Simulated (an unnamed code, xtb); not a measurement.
PBE against PBE0 for C2H9ClSi2 (SMILES C[C@@H]([SiH3])[SiH2]Cl), multiplicity 1. Each level is taken at its own relaxed geometries (xtb for GFN2-xTB; the unnamed code for the rest; where no basis is named, def2-TZVP; DFT functionals carry a dispersion term only where D3 is named).

The structure compared is the lowest at PBE0 among those that both levels reach and that pass the checks made (modes over 15 cm⁻¹, clear bonding, no singlet with degenerate open orbitals and, where defined, T1 under 0.022 for singlets or 0.03 for open shells and <S²> within 0.1 of the pure value). Its geometry at PBE:

```xyz
14

C     -0.2715     1.5556     0.1236
C      0.1015     0.0908     0.4398
Si    -1.4094    -1.0501     0.3215
Si     1.5033    -0.5510    -0.6306
Cl     3.1937     0.6427    -0.4066
H      0.5939     2.2246     0.2396
H     -0.6347     1.6626    -0.9101
H     -1.0674     1.9202     0.7907
H      0.4569     0.0087     1.4840
H     -1.0583    -2.4541     0.7019
H     -2.4819    -0.5524     1.2401
H     -1.9485    -1.0511    -1.0752
H      1.1311    -0.5073    -2.0767
H      1.8912    -1.9391    -0.2423
```
Charge 0, spin multiplicity 1.

| quantity | GFN2-xTB | PBE | PBE0 |
|---|---|---|---|
| C[C@H]([SiH3])[SiH2]Cl (C1) above C[C@@H]([SiH3])[SiH2]Cl (C1) [another conformation, C–C–Si–Cl torsions 177° against 58°] (kcal/mol) | -0.6 | 0.6 | … |
| mean Cl–Si bond (Å) | 2.021 | 2.081 | … |
| mean C–C bond (Å) | 1.532 | 1.544 | … |
| mean C–H bond (Å) | 1.091 | 1.102 | … |
| mean C–Si bond (Å) | 1.905 | 1.887 | … |
| mean Si–H bond (Å) | 1.463 | 1.495 | … |
| highest mode (cm⁻¹) | 3023 | 3032 | … |
| harmonic zero-point energy (kcal/mol) | 60.58 | 60.30 | … |

Question: Estimate the withheld PBE0 values from the levels shown.

Answer: 
- C[C@H]([SiH3])[SiH2]Cl (C1) above C[C@@H]([SiH3])[SiH2]Cl (C1) [another conformation, C–C–Si–Cl torsions 177° against 58°] (kcal/mol), PBE0: 0.5
- mean Cl–Si bond (Å), PBE0: 2.065
- mean C–C bond (Å), PBE0: 1.536
- mean C–H bond (Å), PBE0: 1.095
- mean C–Si bond (Å), PBE0: 1.874
- mean Si–H bond (Å), PBE0: 1.486
- highest mode (cm⁻¹), PBE0: 3115
- harmonic zero-point energy (kcal/mol), PBE0: 62.20

PBE − PBE0: C[C@H]([SiH3])[SiH2]Cl (C1) above C[C@@H]([SiH3])[SiH2]Cl (C1) [another conformation, C–C–Si–Cl torsions 177° against 58°] (kcal/mol) +0.1; mean Cl–Si bond (Å) +0.016; mean C–C bond (Å) +0.009; mean C–H bond (Å) +0.007; mean C–Si bond (Å) +0.013; mean Si–H bond (Å) +0.009; highest mode (cm⁻¹) -84; harmonic zero-point energy (kcal/mol) -1.89.

Energy differences are electronic, without zero-point terms. The ab initio and DFT runs are restricted. Only some starts were tried; other isomers or loose complexes may lie lower. Modes are matched by rank, not by symmetry. 

PBE0 is itself an approximate functional, so these are differences between two approximations. Differences are taken before rounding.
Bonds are judged by distance (1.2 times the sum of covalent radii, 1.32 for bridging hydrogen, 1.5 where pieces are held stiffly; atoms across a flat four-ring of two O, N, S or halogen bridges, and doubly bridged s-block atoms, are not joined).
